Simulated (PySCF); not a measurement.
# Distorted geometries of [Ce(Cp)]2+

[Ce(Cp)]2+ (singlet in the valence; each metal's 4f electrons, 1 of them, lie in its core potential, out of spins and levels). PySCF 2.14.0, RKS PBE0, Ce lcecp-1-SVP with ECP47, C def2-SVP, H def2-SVP; non-relativistic Hamiltonian with scalar-relativistic core potentials where named; density fitting; no spin-orbit coupling. Relaxed geometry:

```xyz
11

Ce    0.0000    0.0000   -0.7276
C     1.2097    0.0000    1.6152
C     0.3738    1.1505    1.6152
C    -0.9786    0.7110    1.6152
C    -0.9787   -0.7110    1.6152
C     0.3738   -1.1505    1.6152
H     2.3033    0.0000    1.6725
H     0.7117    2.1905    1.6725
H    -1.8634    1.3538    1.6725
H    -1.8634   -1.3538    1.6725
H     0.7117   -2.1905    1.6725
```

Q: Order these distorted geometries by energy above the relaxed one, lowest first.
A.
```xyz
11

Ce   -0.0525   -0.1073   -0.7556
C     1.3084   -0.0212    1.7674
C     0.3860    1.1398    1.6387
C    -1.0315    0.5582    1.5773
C    -0.9086   -0.5717    1.5818
C     0.2295   -1.0516    1.7352
H     2.5149    0.0676    1.6495
H     0.6575    2.1865    1.6343
H    -2.0174    1.1365    1.5561
H    -1.8208   -1.2932    1.6385
H     0.7344   -2.0436    1.6874
```
B.
```xyz
11

Ce    0.0058   -0.0863   -0.5225
C     1.0939   -0.1077    1.4690
C     0.2052    1.1777    1.5422
C    -0.6985    0.7149    1.5681
C    -1.1058   -0.5256    1.7502
C     0.3714   -0.9302    1.6165
H     2.1394    0.0774    1.5527
H     0.8525    2.2456    1.5831
H    -1.5254    1.4034    1.7111
H    -1.7927   -1.5949    1.9092
H     0.4541   -2.3742    1.5311
```
C.
```xyz
11

Ce    0.0876    0.2884   -0.4768
C     1.0260   -0.2019    1.6816
C     0.3697    1.2500    1.5482
C    -0.9440    0.6633    1.6537
C    -0.7682   -0.8109    1.6762
C     0.4798   -0.9819    1.5965
H     2.1783   -0.0263    1.5898
H     0.5545    2.0342    1.4505
H    -1.9446    1.0723    1.9199
H    -1.8195   -1.3215    1.5913
H     0.7806   -1.9659    1.4799
```

A: A (5.36 eV), B (16.55 eV), C (17.35 eV).

Q: Which forces (eV/Å) act in the one that lies 5.36 eV up?

A: 
```
Ce    0.48   0.23   1.19
C    -2.51   2.64  -1.68
C    -0.10  -1.32  -0.41
C    -1.31  27.45  -0.63
C   -10.23 -23.31   0.37
C    15.57  -5.83  -0.07
H    -3.10  -0.74   0.78
H     0.02   0.55   0.13
H     1.51  -0.35   0.14
H     1.24   0.92  -0.27
H    -1.58  -0.24   0.45
```
Forces carry noise of the integration grid, about 0.01 to 0.03 eV/Å.

An lcecp potential fixes the number of 4f electrons, so in runs with it no electron can move into or out of that shell.

Cost: 4 timed runs behind this (inputs of 11 atoms) took 8.1 to 78 s of wall time each, on 2 threads of Arm Neoverse V1. The hosts were shared, so the times are rough.
